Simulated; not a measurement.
Species: difluoro(methoxy)borane, CH₃BF₂O (charge 0, singlet). SMILES: COB(F)F
Geometry from a B3LYP-D3(BJ)/def2-TZVP optimisation:
```xyz
8

B      0.5203     0.0419    -0.1057
F      0.6107    -1.2756    -0.2944
F      1.6246     0.7613    -0.2492
O     -0.6252     0.6558     0.2181
C     -1.8617    -0.0378     0.3927
H     -2.2224     0.1546     1.4024
H     -2.5803     0.3556    -0.3254
H     -1.7443    -1.1109     0.2434
```

Computed values are from the program. Cores are frozen in the correlated levels unless marked. Open shells are spin-unrestricted. Spin-orbit coupling is left out. No relativistic terms. Basis-set limits of correlation are two-point, X^-3; Hartree-Fock from the larger set.

```yaml
atomisation energy De: 839.5 kcal/mol at CCSD(T)/CBS(cc-pVTZ,cc-pVQZ)
total_energy: -339.5653 Eh at CCSD(T)/CBS(cc-pVTZ,cc-pVQZ)
dipole_moment: 2.44 D at CCSD(T)/aug-cc-pVDZ
T1 diagnostic: 0.011 at CCSD/cc-pVQZ
```
